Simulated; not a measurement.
All-electron atom: Fr XLVII in [Kr] 4d5 (the NIST ground configuration). All-electron calculation, Dirac Kohn-Sham, PBE, spin-unpolarised, spherical densities, point nucleus; open shells are shared between the two j in proportion to 2j + 1. Program: a radial shooting solver on a logarithmic mesh with Libxc functionals.

Radial electron density D(r) = 4 pi r^2 rho(r):

```
   r/bohr * D(r) (the largest magnitude, 165, reaches the edge; | marks zero)
0.0009349 |    *
 0.001188 |      *
 0.001511 |         *
 0.001921 |            *
 0.002422 |                 *
 0.003079 |                      *
 0.003914 |                            *
 0.004976 |                                 *
 0.006326 |                                       *
 0.008042 |                                          *
  0.01022 |                                           *
    0.013 |                                         *
  0.01652 |                                      *
    0.021 |                                      *
  0.02649 |                                         *
  0.03367 |                                                 *
   0.0428 |                                                      *
  0.05441 |                                                    *
  0.06917 |                                            *
  0.08794 |                                          *
   0.1118 |                                                *
   0.1421 |                                               *
   0.1807 |                               *
   0.2297 |                   *
    0.292 |                   *
   0.3682 |               *
   0.4681 |      *
    0.595 |*
   0.7564 *
   0.9616 *
```

D(r) has 4 maxima, at r = 0.00974, 0.0453, 0.124, 0.301 bohr, and minima at 0.0195, 0.0812, 0.253 bohr, inside which lie 2.05, 10.96, 29.40 electrons.

The run behind this took 0.1 s of wall time on one thread (processor not recorded).
